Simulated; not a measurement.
Cartesian coordinates (Å):
```xyz
20

Si     0.0928     0.4379     0.2371
Si     0.0885    -1.5872    -1.7779
Si    -1.8679     0.5017    -1.8416
Si    -1.9941    -1.5146     0.1846
O      0.9640    -0.5988    -0.7442
O     -0.8592     1.3486    -0.8008
O     -0.9792    -0.5291     1.0861
O     -2.8044    -0.4763    -0.8538
O     -0.9809    -2.4226    -0.7936
O     -0.8629    -0.5430    -2.6823
H      0.9296    -2.4612    -2.5962
H     -2.6583     1.3736    -2.7119
H     -2.8908    -2.3278     1.0070
C      1.1259     1.5266     1.3294
C      2.3929     0.9035     1.8665
F      3.2873     0.6804     0.8918
F      2.9830     1.6973     2.7772
F      2.1437    -0.2758     2.4680
H      0.4991     1.8291     2.1826
H      1.3910     2.4379     0.7722
```
Charge 0, multiplicity 1.

These are frozen-core CCSD(T)/def2-SVP // B3LYP-D3(BJ)/def2-SVP run with values and carry that method's errors.

| Property | Result |
|---|---|
| HF energy | -1981.47322 Ha |
| MP2 correlation energy | -2.23720 Ha |

Task: Estimate the CCSD correlation energy, the (T) correction, the total energy and the T1 diagnostic.

Result: 
The CCSD correlation energy comes out as -2.29021 Ha and the (T) correction is -0.05778 Ha. The CCSD(T) total energy is -1983.82121 Ha and the T1 diagnostic comes out as 0.013.
